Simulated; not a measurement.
Reactions of `C#CCCl`.

Calculated with an electronic-structure code (gas phase, PBE0-D4/def2-TZVP geometries, no zero-point term in ΔE). CCSD(T)/CBS is the MP2 limit (def2-TZVPP, def2-QZVPP) plus CCSD(T) − MP2 in def2-TZVPP, frozen cores. This one scheme is used for every species. DFT in def2-TZVPP. B3LYP here is the variant with VWN-RPA as its local correlation; programs differ in this. Elements past krypton have def2 core potentials. For Te outer-core shells are correlated without core-valence functions, which leaves a few kJ/mol of doubt a bond. One conformer a species, not always the lowest. Close contacts that the SMILES don't draw, and that count in the energies: Cl···Al 2.50 Å in `[CH3][Al]([CH3])[CH2]Cl`.

```json
{"reaction": "`C#CCCl` + H₂S → `C#CCS` + HCl", "B3LYP-D4 (kJ/mol)": "-11", "PBE0-D4 (kJ/mol)": "-14"}
{"reaction": "`C#CCCl` + `OCS` → `C#CSCO` + `CCl`", "B3LYP-D4 (kJ/mol)": "-16", "PBE0-D4 (kJ/mol)": "-16"}
{"reaction": "`C#CCCl` + `C#CN` → `C#CCNC#C` + HCl", "B3LYP-D4 (kJ/mol)": "-2", "PBE0-D4 (kJ/mol)": "-2"}
{"reaction": "`C#CCCl` + `C=CCN` → `C#CC(N)C=C` + `CCl`", "B3LYP-D4 (kJ/mol)": "-13", "PBE0-D4 (kJ/mol)": "-13"}
{"reaction": "`C#CCCl` + `[CH3][AlH][CH3]` → `[CH3][Al]([CH3])[CH2]Cl` + `C#C`", "B3LYP-D4 (kJ/mol)": "-37", "PBE0-D4 (kJ/mol)": "-37"}
{"reaction": "`C#CCCl` + H₂Te → `ClC[TeH]` + `C#C`", "B3LYP-D4 (kJ/mol)": "23", "PBE0-D4 (kJ/mol)": "27"}
```

Problem. Give the CCSD(T)/CBS values in the same order. (Best estimate.)

Solution. Computed: -14, -11, -4, -16, -46, 12 kJ/mol.

Largest T1 diagnostic: 0.013, for `C#C`.

Wall times of runs on species here (2 to 13 atoms): PBE0-D4/def2-TZVPP single point (16 runs), 0.2 to 5 s each on 2 to 4 threads; PBE0-D4/def2-TZVP vibrational analysis (13 runs), 1.5 s to 2.8 min each on 2 threads. They ran on various AMD EPYC, Arm Neoverse and Intel Xeon processors (where recorded). Some hosts were shared, and the program was a development build.
